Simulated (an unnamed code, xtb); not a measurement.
Relative energy of two isomers of C4H7N3O

Structure a is `C[C@H](O)c1nc[nH]n1`, a singlet and structure b is `Cn1cnc(CO)n1`, a singlet. Both are isolated molecules in the gas phase, relaxed with B3LYP/def2-SVP, each in the lowest conformer that the search found.

a (Å):

```xyz
15

C    -0.8672   -0.9467   -2.6074
C    -0.9456    0.4579   -1.9939
C    -1.1354    0.3917   -0.4981
C    -0.5982    0.3149    1.5377
N    -0.0585    0.4372    0.3416
N    -1.9383    0.1950    1.4146
N    -2.2988    0.2451    0.1151
O     0.2040    1.2201   -2.2940
H    -0.7002   -0.8646   -3.6921
H    -0.0256   -1.5065   -2.1683
H    -1.7959   -1.5114   -2.4290
H    -1.8159    0.9824   -2.4237
H     0.8266    1.0773   -1.5632
H    -0.0786    0.3102    2.4956
H    -2.6424    0.0975    2.1381
```

b (Å):

```xyz
15

C    -2.5284   -2.9686   -0.6756
C    -0.2412   -2.0343   -1.2361
C    -0.3053   -0.3955    0.0771
C     0.1775    0.8275    0.8057
N    -1.4193   -2.0445   -0.5713
N     0.4890   -1.0065   -0.8468
N    -1.4714   -0.9915    0.2727
O     1.0272    1.6005   -0.0030
H    -2.2855   -3.7371   -1.4217
H    -2.7140   -3.4505    0.2958
H    -3.4386   -2.4346   -0.9863
H     0.0282   -2.7836   -1.9805
H     0.6857    0.5029    1.7401
H    -0.6868    1.4379    1.1123
H     1.5122    0.9738   -0.5628
```

Estimate E(b) − E(a) at the level CCSD(T)/def2-SVP + ΔMP2/def2-TZVPP.

Calculated at CCSD(T)/def2-SVP + ΔMP2/def2-TZVPP: E(b) − E(a) = +0.210 eV, so structure a lies lower.

The same difference at several levels:

```tsv
level	geometry	E(b) − E(a) (eV)	departure from the last row (eV)	job, with rough time for the two
GFN2-xTB	GFN2-xTB	−0.143	−0.353	optimisation
HF/STO-3G	GFN2-xTB	+0.049	−0.161	single point, 0.42 s
r2SCAN-D4/def2-SVP	GFN2-xTB	+0.194	−0.017	single point, 3.7 s
B3LYP/def2-SVP	B3LYP/def2-SVP	+0.144	−0.066	optimisation, 92 s
HF/def2-SVP	B3LYP/def2-SVP	+0.114	−0.096	part of the CCSD(T) run
MP2/def2-SVP	B3LYP/def2-SVP	+0.191	−0.020	part of the CCSD(T) run
CCSD(T)/def2-SVP	B3LYP/def2-SVP	+0.184	−0.027	single point
CCSD(T)/def2-SVP + ΔMP2/def2-TZVPP	B3LYP/def2-SVP	+0.210		single point, 1.9 min
```

As drawn, b has 1 C–N, 1 C–H in place of 1 C–C, 1 N–H.

GFN2-xTB puts the two in the other order. The largest departure from CCSD(T)/def2-SVP + ΔMP2/def2-TZVPP is that of GFN2-xTB, 0.353 eV. A small imaginary or near-zero mode remains, so no thermal terms are given. The last row adds to CCSD(T) the change of the MP2 difference between the two basis sets, here +0.027 eV.

The correlated steps freeze 8 core orbitals. Run with the unnamed code, xtb 6.7.1; the last row on 4 threads of Arm Neoverse V1 on a shared host.

Wall-clock times with 15 atoms in the input: unnamed code (10 runs), 0.2 to 59 s each. They ran on 4 threads of Arm Neoverse V1. The times give a sense of scale. The machines were shared, so the times are rough. The unnamed code was a development build.
